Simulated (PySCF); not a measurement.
Order these species by their calculated properties.

Species are written as SMILES; each is one conformer at its optimised geometry, gas phase, non-relativistic unless stated; the electronic structure was computed with PySCF and density fitting.

The conformers computed, where there is a choice (atom-mapped SMILES and torsion angles):
- `[CH3:1][C:2](=[O:3])[Si@H:4]([NH2:5])[N:6]([SiH3:7])[SiH3:8]`: C1–C2–Si4–N5 -51°, C2–Si4–N6–Si7 167°, H–N5–Si4–C2 173°, H–N5–Si4–C2 -54°
- `[CH:1]#[C:2][CH2:3][N+:4]([CH3:5])([CH3:6])[CH3:7]`: C2–C3–N4–C5 180°
- `[CH3:1][SiH2:2][CH2:3][Si@@H:4]([C:5]#[N:6])[N:7]([CH3:8])[CH3:9]`: C1–Si2–C3–Si4 60°, Si2–C3–Si4–C5 47°, C3–Si4–N7–C8 -158°
- `[CH2:1]=[CH:2][c:3]1[c:4]([CH3:5])[cH:6][cH:7][p:8]1[CH3:9]`: C1–C2–C3–C4 -167°
- `[CH3:1][CH2:2][C@@H:3]([C:4]#[N:5])[C@@H:6]1[CH2:7][CH2:8][C@@H:9]1[CH3:10]`: C1–C2–C3–C4 66°, C2–C3–C6–C7 -177°
- `[F:1][CH:2]([F:3])[O:4][C@H:5]1[CH2:6][C@@H:7]([F:8])[CH2:9]1`: F1–C2–O4–C5 -170°, C2–O4–C5–C6 174°
- `[CH3:1][C:2]#[C:3][C:4]1([NH:5][CH:6]([CH3:7])[CH3:8])[CH2:9][CH2:10]1`: C3–C4–N5–C6 53°, C4–N5–C6–C7 70°

The conformers of `FC(F)(F)[C@@H]1CCOC1` and `N[Si@@H]1CC[Si@@H](N[SiH3])O1` aren't listed.

Task: Rank by HOMO–LUMO gap, highest first (PBE0/pcSseg-1 at GFN2-xTB geometries).
A. `CC(=O)[Si@H](N)N([SiH3])[SiH3]`
B. `N[Si@@H]1CC[Si@@H](N[SiH3])O1`
C. `C#CC[N+](C)(C)C`
D. `FC(F)(F)[C@@H]1CCOC1`
E. `C[SiH2]C[Si@@H](C#N)N(C)C`
F. `C=Cc1c(C)ccp1C`

Result: D (8.86 eV), C (8.22 eV), B (7.35 eV), E (6.47 eV), A (5.61 eV), F (4.61 eV).

Task: Rank by HOMO energy, lowest first (PBE0/pcSseg-1 at GFN2-xTB geometries).
A. `C=Cc1c(C)ccp1C`
B. `FC(F)O[C@H]1C[C@@H](F)C1`
C. `C#CC[N+](C)(C)C`
D. `CC[C@@H](C#N)[C@@H]1CC[C@@H]1C`
E. `CC(=O)[Si@H](N)N([SiH3])[SiH3]`
F. `C[SiH2]C[Si@@H](C#N)N(C)C`
G. `C1OCC[C@H]1C(F)(F)F`

Result: C (-12.34 eV), B (-8.71 eV), D (-8.50 eV), G (-7.74 eV), E (-6.97 eV), F (-6.74 eV), A (-6.04 eV).

Task: Give the two extremes of that set in hartree.

Result: `C#CC[N+](C)(C)C`: -0.454 Eh; `C=Cc1c(C)ccp1C`: -0.222 Eh.

Task: Rank by dipole moment, lowest first (PBE0/pcSseg-1 at GFN2-xTB geometries).
A. `CC(=O)[Si@H](N)N([SiH3])[SiH3]`
B. `CC#CC1(NC(C)C)CC1`
C. `C=Cc1c(C)ccp1C`
D. `C[SiH2]C[Si@@H](C#N)N(C)C`
E. `FC(F)O[C@H]1C[C@@H](F)C1`

Result: B (1.18 D), C (1.46 D), A (3.01 D), E (3.56 D), D (4.33 D).

Task: Rank by smallest rotational constant, highest first (GFN2-xTB).
A. `FC(F)O[C@H]1C[C@@H](F)C1`
B. `C[SiH2]C[Si@@H](C#N)N(C)C`
C. `CC(=O)[Si@H](N)N([SiH3])[SiH3]`
D. `C=Cc1c(C)ccp1C`
E. `C#CC[N+](C)(C)C`

Result: E (1.765 GHz), D (0.900 GHz), A (0.718 GHz), C (0.641 GHz), B (0.541 GHz).

Time and hardware: 9 timed runs behind this (PBE0/pcSseg-1 NMR shielding; inputs of 16 to 25 atoms) needed 25 to 68 s of wall time each (median 56 s), on one thread of various Arm Neoverse and Intel Xeon processors (where recorded). Some hosts were shared with other jobs.
